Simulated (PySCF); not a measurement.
## Frontier levels across methods

Species: C2H3BBrN.
Geometry (PBE0-D3(BJ)/def2-SVP, Å), atoms numbered from 1 in this order:
```xyz
8
C2H3BBrN angstrom
C      2.1641    0.5390    0.1076
C      0.9596    0.4154   -0.0114
B     -0.5539    0.2688   -0.1624
N     -1.2149   -0.9207    0.1127
Br    -1.5900    1.7929   -0.7571
H      3.2281    0.6574    0.2114
H     -0.7238   -1.7469    0.4291
H     -2.2163   -1.0266    0.0182
```

Basis pcSseg-2 throughout (PySCF), one geometry. Geometry: PBE0-D3(BJ)/def2-SVP; no solvent, vibrations or thermal averaging. The calculation is non-relativistic, for bromine too.

Problem. How do the orbital energies, the gap and the dipole change with the method?

Solution. 
```csv
method,kind,HOMO (eV),LUMO (eV),gap (eV),μ (D),SCF cycles
BLYP,GGA,-6.54,-1.84,4.70,2.57,14
B97-D,GGA,-6.68,-1.87,4.81,2.61,14
PBE,GGA,-6.72,-2.00,4.72,2.59,14
OPBE,GGA,-6.74,-1.90,4.83,2.61,14
KT2,GGA,-6.77,-2.00,4.77,2.54,14
KT3,GGA,-6.77,-1.94,4.83,2.52,14
BP86,GGA,-6.81,-2.09,4.73,2.61,14
LDA,LDA,-6.89,-2.25,4.64,2.64,15
B3LYP,global hybrid,-7.71,-1.30,6.41,2.61,13
B97-2,global hybrid,-7.71,-1.12,6.59,2.63,12
PBE0,global hybrid,-7.98,-1.11,6.86,2.64,12
mPW1PW91,global hybrid,-7.99,-1.12,6.87,2.64,12
BHandHLYP,global hybrid,-9.06,-0.07,8.99,2.66,12
CAM-B3LYP,range-separated hybrid,-9.31,0.01,9.31,2.66,12
wB97X-D,range-separated hybrid,-9.82,0.68,10.50,2.67,13
LC-wPBE,range-separated hybrid,-10.73,1.10,11.84,2.71,13
HF,Hartree–Fock,-10.77,2.49,13.26,2.72,12
```

The HOMO spans 4.23 eV, from BLYP down to HF, and the gap runs from 4.64 eV (LDA) to 13.26 eV (HF). Over the methods BLYP (0 %), B97-D (0 %), PBE (0 %), OPBE (0 %), KT2 (0 %), KT3 (0 %), BP86 (0 %), LDA (0 %), B3LYP (20 %), B97-2 (21 %), PBE0 (25 %), mPW1PW91 (25 %), BHandHLYP (50 %), HF (100 %), a straight line through the gap against the share of exact exchange rises by 0.85 eV for each 10 % (correlation coefficient 1.000). The dipole ranges from 2.52 D (KT3) to 2.72 D (HF). This basis has no diffuse functions.

Timing: 17 timed runs behind this (inputs of 8 atoms) took 19 to 47 s of wall time each (median 36 s), on one thread of Arm Neoverse V1. Of these: HF/pcSseg-2 NMR shielding, 19 s; mPW1PW91/pcSseg-2 NMR shielding, 28 s; LDA/pcSseg-2 NMR shielding, 32 s; BLYP/pcSseg-2 NMR shielding, 36 s; B97-D/pcSseg-2 NMR shielding, 36 s; LC-wPBE/pcSseg-2 NMR shielding, 47 s. The times give a sense of scale, and aren't a controlled comparison. The hosts were shared with other jobs, which can slow a run.
